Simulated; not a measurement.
## Redistribution: C2H7ClSi2 + Si(CH3)(SiH3)Cl2 → C2H10Si3 + Si(CH3)Cl3

Gas-phase species: C2H7ClSi2 `C=C[SiH]([SiH3])Cl`, singlet; Si(CH3)(SiH3)Cl2, singlet; C2H10Si3 `C=C[SiH]([SiH3])[SiH3]`, singlet; Si(CH3)Cl3 (methyltrichlorosilane), singlet. The partners trade Cl for SiH3; both sit on Si, so the bond types are kept.

Shapes, held fixed at every level: PBE0-D4/def2-TZVP. Flexible molecules stand in one conformer, not always the lowest. Programs: an electronic-structure code. Electronic energies: no zero-point or thermal term.

| level | kind | ΔE (kJ/mol) | less CCSD(T)/CBS estimate |
| --- | --- | --- | --- |
| HF/def2-TZVPP | Hartree–Fock | -0.8 | +8.0 |
| PBE-D4/def2-TZVPP | GGA | -11.1 | -2.3 |
| r2SCAN-D4/def2-TZVPP | meta-GGA | -12.4 | -3.6 |
| wB97X-V/def2-TZVPP | range-separated hybrid | -8.1 | +0.7 |
| B2PLYP/def2-TZVPP | double hybrid | -7.6 | +1.2 |
| CCSD/def2-TZVPP | coupled cluster or CI | -9.2 | -0.4 |
| CCSD(T)/CBS estimate | coupled cluster or CI | -8.8 | 0.0 |

The highest level, CCSD(T)/CBS estimate, gives ΔE = -8.8 kJ/mol; the levels span -12.4 to -0.8. The column of differences is taken from that level and isn't an error. No measured value is set beside it here. The CBS estimate extrapolates MP2 from def2-TZVPP and def2-QZVPP and adds CCSD(T) − MP2 in the triple-zeta set, cores frozen.

Time and hardware: 27 timed runs behind this (inputs of 8 to 15 atoms) took 2 s to 3.5 min of wall time each (median 6.5 s), on 2 to 4 threads of AMD EPYC 7R13 or Intel Xeon Platinum 8581C (where recorded), plus one NVIDIA H100 GPU for 6 of the runs. Some hosts and some GPUs were shared with other jobs. The program was a development build.
